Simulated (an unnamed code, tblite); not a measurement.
Cost and result up the ladder for fac-Mo(C2H4)3(CO)3 (C9H12MoO3) (25 atoms). The state is a singlet with charge 0. Geometry: PBE-D4/def2-SVP.

```xyz
25

Mo   -0.464    0.136   -0.175
C     1.760    0.593   -0.999
C     1.082    0.078   -2.098
H     1.902    1.681   -0.900
H     2.449   -0.040   -0.420
H     1.203   -0.973   -2.401
H     0.664    0.744   -2.868
C    -2.167    0.167    0.848
O    -3.186    0.210    1.413
C     0.651    0.570    1.923
C     0.245    1.824    1.481
H     0.066    0.041    2.692
H     1.695    0.245    1.800
H     0.948    2.508    0.983
H    -0.670    2.293    1.874
C    -1.477   -0.707   -1.661
O    -2.110   -1.179   -2.520
C     0.545   -2.027    0.190
C    -0.668   -2.094    0.864
H     0.648   -2.485   -0.805
H     1.481   -1.851    0.742
H    -0.725   -1.953    1.954
H    -1.543   -2.583    0.408
C    -0.991    1.895   -0.932
O    -1.340    2.908   -1.394
```

The unnamed code on 4 threads of Intel Xeon on a shared host; xTB runs through tblite. Times are rough, summed over both states, and most runs start from the orbitals of an earlier one. r2SCAN0-D4/def2-TZVP serves as the yardstick here, not as an exact answer. Differences are given only for rows in sets of like size (and for xTB, whose basis is part of the method), since another set adds its own error. The other state is a triplet at its own geometry.

In the def2 sets Mo takes a core potential; there is no spin–orbit coupling. The xTB rows come from tblite. Correlated methods freeze 12 core orbitals; core or outer-core shells of Mo are correlated, in sets that lack core-valence functions. The rows differ in basis, and correlated rows in double-zeta sets carry the largest basis error. The name describes the singlet; other states may take another shape.

Second-order perturbation terms are unreliable where d shells bring near-degenerate states, and here MP2/def2-SVP lies more than 0.4 eV from the median of the functionals without such a term.

Correlated methods converge slowly with the basis, most of all in double-zeta sets.

xTB has no spin-polarisation term.

```tsv
level	functions	wall time	triplet − singlet (eV)	difference from r2SCAN0-D4/def2-TZVP (eV)	remarks
GFN1-xTB	81	–	2.68	-0.23	–
GFN2-xTB	69	–	2.74	-0.17	–
PBE-D4/def2-TZVP (with forces)	484	3.3 min	2.77	-0.14	–
MP2/def2-SVP	259	3.5 min	4.22	–	spin-contaminated (⟨S²⟩ 2.14) (triplet), test for broken spin undecided (singlet)
r2SCAN-D4/def2-TZVP	484	4.8 min	2.80	-0.11	–
PBE0-D4/def2-TZVP	484	7.2 min	2.92	0.01	–
r2SCAN0-D4/def2-TZVP	484	8.4 min	2.91	0.00	–
BHLYP-D4/def2-TZVP (with forces)	484	8.4 min	3.06	0.15	–
```
